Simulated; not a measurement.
## Worked example: CBrF3 + SiH3 → CF3 + SiH3Br

Species: CBrF3 (bromofluoroform) `FC(F)(F)Br`, singlet; SiH3 `[SiH3]`, doublet; CF3 (trifluoromethyl radical) `F[C](F)F`, doublet; SiH3Br `[SiH3]Br`, singlet. A radical takes Br: the energy is the difference in strength between the C–Br bond broken and the Si–Br bond made.

Shapes, held fixed at every level: PBE0-D4/def2-TZVP. Programs: an electronic-structure code. The zero-point and thermal change to 298 K, harmonic and unscaled (PBE0-D4/def2-TZVP), is +4.3 kJ/mol.

At CCSD(T)/def2-TZVPP; 1 Eh = 2625.50 kJ/mol:

| species | energy (Eh) |
| --- | --- |
| CBrF3 | -2909.963939 |
| SiH3 | -290.783840 |
| CF3 | -337.187416 |
| SiH3Br | -2863.596019 |

Question: Work out ΔH(298 K) of the reaction at this level.

Answer: 
1. Products less reactants: (-337.187416) + (-2863.596019) − [(-2909.963939) + (-290.783840)] = -0.035656 Eh = -93.6 kJ/mol.
2. With the thermal change: -93.6 + (+4.3) = -89.3 kJ/mol.

Other levels give -96.5 (wB97X-V/def2-TZVPP) to -66.4 kJ/mol (SPW92/def2-TZVPP). No measured value is set beside it here. Open shells run unrestricted. Relativity is left out for Br. Outer-core shells of Br are correlated, in sets that cover them unevenly.

Time and hardware: 28 timed runs behind this (inputs of 4 to 5 atoms) took 0.35 to 26 s of wall time each (median 2.2 s), on 2 to 4 threads of various AMD EPYC and Arm Neoverse processors (where recorded). Some hosts were shared, and the program was a development build.
